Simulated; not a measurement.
Results of a calculation; reference values are marked as such.
Np I, 93 electrons, occupied as [Rn] 5f4 6d1 7s2 (the NIST ground configuration). Code: a radial shooting solver on a logarithmic mesh with Libxc functionals. Model: scalar-relativistic Kohn-Sham, LDA (Slater exchange, Perdew-Wang correlation), spin-polarised, spherical densities, finite nucleus; open shells are filled with parallel spins first (spin-orbit coupling, left out, can overturn this in heavy ions); Fermi nuclear charge, rms radius 5.7436 fm.

X-ray form factor f0, the Fourier transform of the density (f0(0) = 93):

| sin(theta)/lambda (1/angstrom) | f0 (electrons) |
|---|---|
| 0.05 | 91.265 |
| 0.1 | 87.245 |
| 0.15 | 82.612 |
| 0.2 | 78.005 |
| 0.25 | 73.570 |
| 0.3 | 69.401 |
| 0.4 | 62.068 |
| 0.5 | 55.971 |
| 0.6 | 50.780 |
| 0.8 | 42.332 |
| 1 | 35.881 |
| 1.25 | 29.668 |
| 1.5 | 24.726 |
| 2 | 17.904 |

Cost: the run behind this took 0.49 s of wall time on one thread (processor not recorded).
